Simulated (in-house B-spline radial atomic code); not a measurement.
Atomic self-consistent-field run: Ir7+. Level of theory: scalar-relativistic (X2C) BHandHLYP, spin-polarised, spherical fractional occupations, Fermi nucleus of rms radius 5.4032 fm; calculated with a radial B-spline atomic code at the basis-set limit.

Command:
```bash
python run_scf.py task.json out
```
Settings (nuclear radius in fm, mass in u):
```
Z                77
configuration    [Xe] 4f14 5d2
hamiltonian      x2c
method           bhandhlyp
spin_polarised   True
nucleus          fermi
rms_radius       5.4032
atomic_mass      192.96292
speed_of_light   137.035999084
```

Output (hartree, bohr):
```
 radial grid: 66 intervals, B-splines of order 8, outer radius 18.8312 bohr

 iter        energy (Eh)    residual
    1      -17811.710273    7.02e-01
    2      -17814.823005    3.89e-01
    3      -17817.580580    4.54e-02
    4      -17817.602296    1.81e-02
    5      -17817.606287    3.29e-03
    6      -17817.606450    1.74e-04
    7      -17817.606450    7.11e-05
    8      -17817.606450    2.65e-05
    9      -17817.606450    1.07e-06
   10      -17817.606450    8.10e-08

 total energy                    -17817.60645
 kinetic                           20314.3291
 electron-nucleus                 -44481.2064
 Hartree                            6698.5174
 exact exchange                     -171.9953
 exchange-correlation               -177.2513

 orbital      occ     eigenvalue          <r>       <r^2>       <1/r>       r_max
 1s up      1.000     -2803.8086    0.0166092  0.00038837     101.896    0.009851
 1s down    1.000     -2803.8088    0.0166092 0.000388369     101.896    0.009851
 2s up      1.000      -496.2850    0.0727496  0.00632775     23.8866      0.0621
 2s down    1.000      -496.2748    0.0727491  0.00632768     23.8868      0.0621
 2p up      3.000      -433.3005     0.065638  0.00528341     19.6522     0.05075
 2p down    3.000      -433.2906    0.0656372   0.0052833     19.6524     0.05075
 3s up      1.000      -120.1810     0.189717   0.0413075     8.58816      0.1757
 3s down    1.000      -120.1778     0.189713   0.0413051     8.58829      0.1757
 3p up      3.000      -101.5114     0.190333   0.0421252     7.46828      0.1741
 3p down    3.000      -101.5076     0.190327    0.042122     7.46842      0.1741
 3d up      5.000       -80.1266     0.173236   0.0351669     6.92504       0.142
 3d down    5.000       -80.1180     0.173244   0.0351699     6.92469       0.142
 4s up      1.000       -29.2295     0.423289    0.202377     3.56121      0.3977
 4s down    1.000       -29.2178     0.423333     0.20241     3.56044      0.3978
 4p up      3.000       -23.0178     0.449117    0.229466     3.13239      0.4169
 4p down    3.000       -23.0060     0.449147    0.229472     3.13169      0.4169
 4d up      5.000       -15.1284     0.478058    0.264357     2.77261      0.4267
 4d down    5.000       -15.1119     0.478116    0.264363     2.77172      0.4269
 5s up      1.000        -7.5764     0.964805     1.03991     1.41952      0.8896
 5s down    1.000        -7.4918     0.960769     1.03152     1.42809      0.8868
 5p up      3.000        -5.8278      1.08377      1.3161     1.21975      0.9878
 5p down    3.000        -5.7144      1.08042     1.30903     1.22587      0.9841
 4f up      7.000        -6.3999     0.528883    0.339613     2.32887      0.3957
 4f down    7.000        -6.3856     0.527029    0.336627     2.33374      0.3956
 5d up      2.000        -3.5404      1.35565     2.07601    0.948201       1.198
```


Caution: exact exchange at fractional occupations of open shells leaves self-interaction of up to several eV.

One-electron X2C: radii and densities carry no picture-change correction, so inner-shell <1/r> comes out high (for 1s by about 2 % at Z = 33, 5 % at 54, 10 % at 75, 30 % at 118) and <r> low.

Time and hardware: the run behind this took 0.37 s of wall time on one thread (processor not recorded).
